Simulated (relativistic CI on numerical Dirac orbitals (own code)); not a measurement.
# Inner-shell lines of Db XCIV

Calculated at this level of theory: Dirac-Coulomb-Breit CI, orbitals from a KLI potential per configuration, model QED, valence Slater integrals scaled by 0.9 (own radial code, finite nucleus).

Configuration list (outside the closed core 1s2 2s2): 2p6 3s2, 2p5 3s2 3d, 2p5 3s2 4s, 2p5 3s2 4d, 2p5 3s 3p 3d, 2p6 3s 3p, 2p5 3s 3p 4s. Levels of other configurations are missing.

The table holds the strongest lines. The upper levels have an inner-shell vacancy. Auger decay, open to those above the ionisation limit, is not computed, and radiative decays to configurations outside the model are missing too. Absolute energies can be off by a few tenths of a per cent, and at this charge the scaling can make term splittings too narrow, so close lines can change order. LS names give the leading component, which can be well under half, for lower levels too. Brackets number the levels in order of energy.

| λ (Å) | Upper | Lower | A (s⁻¹) | gA (s⁻¹) |
| --- | --- | --- | --- | --- |
| 0.653385 | 2p5 3s 3p 3d 3D_2 [61] | 2p6 3s 3p 1P°_1 [5] | 8.16e+14 | 4.08e+15 |
| 0.638098 | 2p5 3s 3p 3d 3D_3 [81] | 2p6 3s 3p 3P°_2 [4] | 2.89e+15 | 2.03e+16 |
| 0.637972 | 2p5 3s 3p 3d 3P_1 [38] | 2p6 3s 3p 3P°_0 [2] | 1.05e+16 | 3.14e+16 |
| 0.637957 | 2p5 3s 3p 3d 3D_2 [41] | 2p6 3s 3p 3P°_1 [3] | 1.17e+16 | 5.86e+16 |
| 0.63785 | 2p5 3s 3p 3d 3P_0 [42] | 2p6 3s 3p 3P°_1 [3] | 1.16e+16 | 1.16e+16 |
| 0.637806 | 2p5 3s 3p 3d 3D_1 [43] | 2p6 3s 3p 3P°_1 [3] | 1.08e+16 | 3.24e+16 |
| 0.637794 | 2p5 3s 3p 3d 3D_3 [82] | 2p6 3s 3p 3P°_2 [4] | 6.47e+15 | 4.53e+16 |
| 0.637793 | 2p5 3s 3p 3d 3P_1 [83] | 2p6 3s 3p 3P°_2 [4] | 2.14e+15 | 6.42e+15 |
| 0.637577 | 2p5 3s2 3d 1P°_1 [27] | 2p6 3s2 1S_0 [1] | 1.17e+16 | 3.51e+16 |
| 0.637548 | 2p5 3s 3p 3d 3D_2 [84] | 2p6 3s 3p 3P°_2 [4] | 1.07e+15 | 5.36e+15 |
| 0.637519 | 2p5 3s 3p 3d 1D_2 [93] | 2p6 3s 3p 1P°_1 [5] | 8.16e+15 | 4.08e+16 |
| 0.637267 | 2p5 3s 3p 3d 1P_1 [94] | 2p6 3s 3p 1P°_1 [5] | 1.15e+16 | 3.45e+16 |
| 0.637233 | 2p5 3s 3p 3d 1S_0 [95] | 2p6 3s 3p 1P°_1 [5] | 1.18e+16 | 1.18e+16 |
| 0.637117 | 2p5 3s 3p 3d 3P_2 [88] | 2p6 3s 3p 3P°_2 [4] | 9.36e+15 | 4.68e+16 |
| 0.637032 | 2p5 3s 3p 3d 3P_1 [89] | 2p6 3s 3p 3P°_2 [4] | 6.89e+15 | 2.07e+16 |
| 0.636698 | 2p5 3s 3p 3d 3D_3 [90] | 2p6 3s 3p 3P°_2 [4] | 9.17e+14 | 6.42e+15 |
| 0.636524 | 2p5 3s 3p 3d 1P_1 [92] | 2p6 3s 3p 3P°_2 [4] | 2.52e+15 | 7.57e+15 |
| 0.636286 | 2p5 3s 3p 3d 1D_2 [97] | 2p6 3s 3p 1P°_1 [5] | 1.99e+15 | 9.93e+15 |
| 0.63519 | 2p5 3s 3p 3d 3D_3 [96] | 2p6 3s 3p 3P°_2 [4] | 6.53e+14 | 4.57e+15 |
| 0.486668 | 2p5 3s2 4d 1P°_1 [115] | 2p6 3s2 1S_0 [1] | 3.88e+15 | 1.16e+16 |
| 0.465849 | 2p5 3s 3p 3d 3D_1 [134] | 2p6 3s 3p 3P°_1 [3] | 1.34e+15 | 4.02e+15 |
| 0.465484 | 2p5 3s 3p 3d 3D_2 [135] | 2p6 3s 3p 3P°_1 [3] | 6.07e+15 | 3.04e+16 |
| 0.46542 | 2p5 3s 3p 3d 3D_1 [134] | 2p6 3s 3p 3P°_0 [2] | 5.63e+15 | 1.69e+16 |
| 0.465064 | 2p5 3s 3p 3d 3P_0 [136] | 2p6 3s 3p 3P°_1 [3] | 8.17e+15 | 8.17e+15 |
| 0.465042 | 2p5 3s 3p 3d 3P_1 [137] | 2p6 3s 3p 3P°_1 [3] | 5.94e+15 | 1.78e+16 |
| 0.46491 | 2p5 3s 3p 3d 3P_2 [155] | 2p6 3s 3p 3P°_2 [4] | 7.91e+15 | 3.95e+16 |
| 0.464865 | 2p5 3s2 3d 3D°_1 [129] | 2p6 3s2 1S_0 [1] | 8.28e+15 | 2.48e+16 |
| 0.464834 | 2p5 3s 3p 3d 5P_1 [156] | 2p6 3s 3p 3P°_2 [4] | 7.94e+15 | 2.38e+16 |
| 0.464782 | 2p5 3s 3p 3d 3D_1 [161] | 2p6 3s 3p 1P°_1 [5] | 7.42e+15 | 2.23e+16 |
| 0.464753 | 2p5 3s 3p 3d 3F_2 [162] | 2p6 3s 3p 1P°_1 [5] | 7.97e+15 | 3.99e+16 |
| 0.464662 | 2p5 3s 3p 3d 3D_3 [157] | 2p6 3s 3p 3P°_2 [4] | 7.84e+15 | 5.49e+16 |
| 0.46462 | 2p5 3s 3p 3d 3P_0 [163] | 2p6 3s 3p 1P°_1 [5] | 8.20e+15 | 8.20e+15 |
| 0.464614 | 2p5 3s 3p 3d 3P_1 [137] | 2p6 3s 3p 3P°_0 [2] | 1.95e+15 | 5.84e+15 |
| 0.464144 | 2p5 3s 3p 3d 3D_2 [139] | 2p6 3s 3p 3P°_1 [3] | 1.99e+15 | 9.93e+15 |
| 0.376067 | 2p5 3s2 4d 3D°_1 [189] | 2p6 3s2 1S_0 [1] | 3.20e+15 | 9.59e+15 |

Timing: the run behind this needed 0.4 s (wall time) on one thread (processor not recorded).
